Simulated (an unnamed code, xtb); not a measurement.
Ligand exchange: KCl + CH3F → KF + CH3Cl

Species: KCl, singlet; CH3F (fluoromethane) `CF`, singlet; KF, singlet; CH3Cl (chloromethane) `CCl`, singlet. The partners trade Cl for F: K–Cl and C–F bonds give way to K–F and C–Cl.

Shapes, held fixed at every level: PBE0-D4/def2-TZVP. Programs: unnamed code, xtb 6.7.1. The zero-point and thermal change to 298 K, harmonic and unscaled (PBE0-D4/def2-TZVP), is -3.2 kJ/mol.

Question: Estimate ΔH(298 K) of this reaction.

Answer: The highest level, CCSD(T)/def2-TZVPP, gives ΔH(298 K) = +54.6 kJ/mol; the levels span +48.9 to +115.8. GFN1-xTB strays far from the other rows. The column of differences is taken from that level and isn't an error. No measured value is set beside it here. Outer-core shells of K are correlated, in sets that cover them unevenly. Core time is wall time times threads, on shared x86 and Arm servers, and rough.

```json
{"level": "GFN1-xTB", "kind": "semi-empirical", "ΔH(298 K) (kJ/mol)": "+115.8", "less CCSD(T)/def2-TZVPP": "+61.2", "core time (sum over the molecules)": "–"}
{"level": "HF/def2-SVP", "kind": "Hartree–Fock", "ΔH(298 K) (kJ/mol)": "+105.0", "less CCSD(T)/def2-TZVPP": "+50.4", "core time (sum over the molecules)": "–"}
{"level": "r2SCAN-D4/def2-TZVPP", "kind": "meta-GGA", "ΔH(298 K) (kJ/mol)": "+49.9", "less CCSD(T)/def2-TZVPP": "-4.7", "core time (sum over the molecules)": "14 s"}
{"level": "PBE0-D4/def2-TZVPP", "kind": "global hybrid", "ΔH(298 K) (kJ/mol)": "+49.3", "less CCSD(T)/def2-TZVPP": "-5.3", "core time (sum over the molecules)": "6.3 s"}
{"level": "r2SCAN0-D4/def2-TZVPP", "kind": "global hybrid", "ΔH(298 K) (kJ/mol)": "+56.8", "less CCSD(T)/def2-TZVPP": "+2.2", "core time (sum over the molecules)": "12 s"}
{"level": "wB97X-V/def2-TZVPP", "kind": "range-separated hybrid", "ΔH(298 K) (kJ/mol)": "+51.4", "less CCSD(T)/def2-TZVPP": "-3.2", "core time (sum over the molecules)": "17 s"}
{"level": "B2PLYP/def2-TZVPP", "kind": "double hybrid", "ΔH(298 K) (kJ/mol)": "+48.9", "less CCSD(T)/def2-TZVPP": "-5.7", "core time (sum over the molecules)": "9.6 s"}
{"level": "MP2/def2-SVP", "kind": "perturbation theory", "ΔH(298 K) (kJ/mol)": "+61.8", "less CCSD(T)/def2-TZVPP": "+7.2", "core time (sum over the molecules)": "–"}
{"level": "CCSD(T)/def2-TZVPP", "kind": "coupled cluster or CI", "ΔH(298 K) (kJ/mol)": "+54.6", "less CCSD(T)/def2-TZVPP": "0.0", "core time (sum over the molecules)": "12 s"}
```

Run times, on various AMD EPYC and Intel Xeon processors (where recorded): PBE0-D4/def2-TZVPP single point in the unnamed code (3 runs, 2 to 5 atoms), 0.4 to 0.91 s each on 2 threads; r2SCAN-D4/def2-TZVPP single point in the unnamed code (3 runs, 2 to 5 atoms), 0.85 to 1.6 s each on 2 threads; PBE0-D4/def2-TZVP vibrational analysis in the unnamed code (4 runs, 2 to 5 atoms), 3.5 to 16 s each on 2 threads. This isn't a like-for-like benchmark. Some hosts were shared, so the times are rough. The unnamed code was a development build.
